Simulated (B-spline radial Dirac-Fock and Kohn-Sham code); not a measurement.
## Binding energies of Ac⁵⁺ at several levels of theory

System: Ac⁵⁺, [Xe] 4f14 5d10 6s2 6p4.

The density-functional columns are spherical, spin-unpolarised Dirac-Kohn-Sham results without Breit or QED terms: −ε is minus the orbital energy of the initial state and ΔSCF the difference of two total energies. The reference in the last column comes from Dirac-Fock ΔSCF + Breit + QED. All numbers are from an atomic code on a B-spline grid, in eV; a selection of levels is shown. For the 1s level of heavy atoms much of the gap between ΔSCF and the reference is the Breit and QED part, -655.2 eV here; for other levels the error of the functional can be larger.

```csv
level,PBE −ε,PBE ΔSCF,LDA −ε,LDA ΔSCF,Dirac-Fock
K,106807.2,107542.3,106727.7,107460.0,106811.8
L1,19738.9,19880.6,19726.3,19868.3,19912.0
L2,19030.2,19214.9,19023.9,19208.8,19141.8
L3,15780.6,15927.3,15777.8,15924.7,15930.0
M1,4958.6,5003.5,4955.3,5000.3,5068.8
M2,4633.3,4681.8,4631.9,4680.5,4722.2
M3,3891.3,3933.7,3890.8,3933.3,3982.0
M4,3364.0,3414.8,3364.2,3415.0,3431.1
M5,3210.9,3259.5,3211.2,3259.9,3280.6
N1,1268.9,1290.8,1267.3,1289.2,1335.3
N2,1123.2,1145.1,1122.5,1144.4,1180.3
N3,933.2,953.4,932.3,952.6,989.1
N4,697.7,718.0,697.6,717.9,740.0
N5,662.4,682.3,662.3,682.2,704.5
N6,353.9,374.2,354.3,374.7,375.8
N7,345.0,365.1,345.5,365.6,367.2
O1,310.4,322.7,310.6,323.0,337.1
O2,255.4,267.3,255.8,267.7,276.5
O4,132.1,142.2,132.3,142.4,142.1
O5,125.8,135.8,126.0,135.9,135.9
P1,86.41,93.34,86.81,93.79,93.47
"P2,3",64.71,70.75,65.05,71.12,69.65
```

Question: Order the estimates of the K (1s) level by their distance from the Dirac-Fock value, nearest first.
A. PBE −ε
B. LDA −ε
C. PBE ΔSCF
D. LDA ΔSCF

Answer: A (4.6 eV), B (84.1 eV), D (648.2 eV), C (730.5 eV).

An eigenvalue near the reference for a deep level is a cancellation of errors: it lacks relaxation, carries self-interaction and omits Breit and QED terms.

Values without a named source are computed, but for edge energies of neutral atoms, which are taken from tables.

Time and hardware: one of the runs behind this took 21 s (wall time) on one thread of Intel Xeon Platinum 8488C (Sapphire Rapids). The host was shared, so the time is rough.
